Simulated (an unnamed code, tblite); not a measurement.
Removing and adding an electron: Co tetrapyrazinoporphyrazine (C24H8CoN16). Total charge 0; doublet. Geometry: PBE-D4/def2-SVP. The unnamed code, gas phase; energy differences of separate SCF runs; the oxidised species was run as a triplet alone; the reduced species was run as a singlet alone.

```xyz
49

C    -3.4833    4.4979    2.9881
C    -4.3017    4.4097    1.8285
N    -4.0417    3.5843    0.8052
C    -2.9339    2.8539    0.9894
C    -2.1232    2.9410    2.1387
N    -2.3763    3.7637    3.1653
C    -1.0286    1.9895    1.9507
N    -0.0808    1.8154    2.8496
C     0.8983    0.9529    2.6657
N     1.1120    0.1211    1.5734
C     2.2667   -0.6116    1.8188
N     2.8338   -1.5158    1.0459
C     2.3251   -1.8433   -0.1248
N     1.1795   -1.3423   -0.7307
C     1.0333   -1.9832   -1.9549
N     0.0830   -1.8127   -2.8518
C    -0.8977   -0.9521   -2.6664
N    -1.1093   -0.1174   -1.5758
C    -2.2650    0.6141   -1.8204
N    -2.8299    1.5211   -1.0493
C    -2.3197    1.8510    0.1201
N    -1.1747    1.3491    0.7263
C    -2.8186    0.2337   -3.1195
N    -3.9146    0.6803   -3.7473
C    -4.1133    0.0943   -4.9360
C    -3.2475   -0.8985   -5.4718
N    -2.1527   -1.3401   -4.8375
C    -1.9605   -0.7498   -3.6504
C     2.1287   -2.9337   -2.1432
N     2.3809   -3.7583   -3.1685
C     3.4867   -4.4941   -2.9899
C     4.3050   -4.4052   -1.8303
N     4.0464   -3.5774   -0.8087
C     2.9398   -2.8456   -0.9943
C     2.8165   -0.2363    3.1210
N     3.9097   -0.6868    3.7508
C     4.1045   -0.1060    4.9427
C     3.2378    0.8855    5.4793
N     2.1458    1.3313    4.8430
C     1.9574    0.7459    3.6527
H    -3.7551    5.2004    3.7957
H    -5.2019    5.0441    1.7462
H    -5.0001    0.4133   -5.5117
H    -3.4700   -1.3417   -6.4585
H     3.7574   -5.1983   -3.7962
H     5.2038   -5.0414   -1.7468
H     4.9886   -0.4286    5.5206
H     3.4570    1.3241    6.4689
Co    0.0020    0.0029   -0.0019
```

The xTB rows come from tblite. Single mean-field runs in def2-TZVP are fitted with def2-universal-jkfit. HOMO above LUMO, or a gap near zero within one spin, warns that the state may not be the lowest or that an electron is smeared out.

```json
{"level": "GFN1-xTB", "−HOMO (eV)": "–", "vertical IE (eV)": "12.75", "−LUMO (eV)": "–", "vertical EA (eV)": "9.15", "HOMO–LUMO gap (eV)": "–", "IE − EA (eV)": "3.60", "remarks": "–"}
{"level": "GFN2-xTB", "−HOMO (eV)": "–", "vertical IE (eV)": "11.73", "−LUMO (eV)": "–", "vertical EA (eV)": "8.44", "HOMO–LUMO gap (eV)": "–", "IE − EA (eV)": "3.29", "remarks": "–"}
{"level": "PBE-D4/def2-TZVP", "−HOMO (eV)": "5.79", "vertical IE (eV)": "7.34", "−LUMO (eV)": "5.25", "vertical EA (eV)": "3.55", "HOMO–LUMO gap (eV)": "0.54", "IE − EA (eV)": "3.79", "remarks": "gap within one spin near zero (+1 triplet)"}
{"level": "r2SCAN-D4/def2-TZVP", "−HOMO (eV)": "5.83", "vertical IE (eV)": "7.26", "−LUMO (eV)": "4.24", "vertical EA (eV)": "3.08", "HOMO–LUMO gap (eV)": "1.58", "IE − EA (eV)": "4.17", "remarks": "–"}
{"level": "PBE0-D4/def2-TZVP", "−HOMO (eV)": "6.19", "vertical IE (eV)": "7.20", "−LUMO (eV)": "3.58", "vertical EA (eV)": "2.51", "HOMO–LUMO gap (eV)": "2.61", "IE − EA (eV)": "4.69", "remarks": "–"}
```

 At PBE0-D4/def2-TZVP the highest occupied level of the doublet has α spin (-6.18 eV), and emptying it gives a singlet, which wasn't run; the ionisation energy to the triplet shown is then probably not the lowest one. At PBE0-D4/def2-TZVP the lowest empty level of the doublet has α spin (-3.60 eV), and filling it gives a triplet, which wasn't run; the affinity to the singlet shown is then probably not the largest one. HOMO and LUMO are the levels of the spin that leaves or enters (xTB has no such levels and no spin-polarisation term). Other spin states of the ions may lie lower, which would lower the ionisation energy or raise the affinity. Raw xTB energy differences between charge states are shifted by several eV; the methods need an empirical correction for them. Sets without diffuse functions give affinities that are too small.

Wall time of the runs with 49 atoms in the input: PBE-D4/def2-TZVP single point in the unnamed code (3 runs), 9.5 to 30 s each on one NVIDIA H100 GPU, with 4 threads; r2SCAN-D4/def2-TZVP single point in the unnamed code (3 runs), 8.5 to 27 s each on one NVIDIA H100 GPU, with 4 threads; PBE0-D4/def2-TZVP single point in the unnamed code (3 runs), 15 to 74 s each on one NVIDIA H100 GPU, with 4 threads. They ran on 4 threads of AMD EPYC 7R13, plus one NVIDIA H100 GPU. Each time covers all that its run computed. The hosts and some GPUs were shared, and the unnamed code was a development build.
